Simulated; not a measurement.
Reactions of FH$_{3}$O$_{2}$Si (`O[SiH](O)F`).

Computed with an electronic-structure code on PBE0-D4/def2-TZVP structures; ΔE is electronic, products minus reactants. CCSD(T)/CBS is the MP2 limit (def2-TZVPP, def2-QZVPP) plus CCSD(T) − MP2 in def2-TZVPP, frozen cores. This one scheme is used for every species, atoms too. DFT in def2-TZVPP. No spin–orbit coupling; open shells (•) take unrestricted orbitals. Spin–orbit coupling would lower the free atoms: a little for Cl. For Br, Ge, Se outer-core shells are correlated without core-valence functions, so the limit isn't a true one: a few kJ/mol of doubt a bond, and 10 to 20 or more in all where bonds break to atoms. Scalar relativity is left out up to krypton. Each species was taken in one conformer, which may not be the lowest.

```csv
reaction,PBE0-D4 (kJ/mol),HF/CBS(def2) (kJ/mol),CCSD(T)/CBS(def2) (kJ/mol)
`O[SiH](O)F` + `C[NH][GeH3]` → `C[N]([GeH3])[SiH](O)F` + H₂O,31,53,30
`O[SiH](O)F` + `CN([SiH2]O)[SiH](F)F` → `CN([SiH2]O)[SiH](O)F` + `O[SiH](F)F`,3,7,4
`O[SiH](O)F` + `CC=C=N` → `C[SiH](O)F` + `N=C=CO`,175,200,186
`O[SiH](O)F` + `[SiH3]`• → `O[Si](O)F`• + SiH₄,27,33,30
`O[SiH](O)F` + `C[Se][Al]([F])[Cl]` → `C[Se][SiH](O)F` + `[OH][Al]([F])[Cl]`,35,48,37
`O[SiH](O)F` + `C[SiH](F)N[SiH2]F` → `C[SiH](F)N[SiH](O)O` + `F[SiH2]F`,10,15,10
`O[SiH](O)F` + `O[SiH2]N[SiH](O)Cl` → `O[Si@H](F)N[Si@H](O)Cl` + `O[SiH2]O`,-7,-5,-7
`O[SiH](O)F` + Cl• → `O[Si](O)F`• + HCl,-28,30,-13
`O[SiH](O)F` + `CC(C)O[SiH](F)F` → `O[SiH](O)O[SiH](F)F` + `CC(C)F`,13,7,16
`O[SiH](O)F` + `FC[SiH2]Br` → `O[SiH](F)[SiH2]Br` + `OCF`,140,172,161
```

Largest T1 diagnostic: 0.015, for `[SiH3]`•.

Wall-clock times of runs on species here (2 to 15 atoms): PBE0-D4/def2-TZVPP single point (29 runs), 0.2 to 12 s each on 2 to 4 threads, plus one NVIDIA H100 GPU for 9 of the runs; PBE0-D4/def2-TZVP vibrational analysis (21 runs), 0.8 s to 3 min each on 2 to 4 threads, plus one NVIDIA H100 GPU for 2 of the runs. They ran on various AMD EPYC and Arm Neoverse processors (where recorded). Some hosts and some GPUs were shared, so the times are rough. The program was a development build.
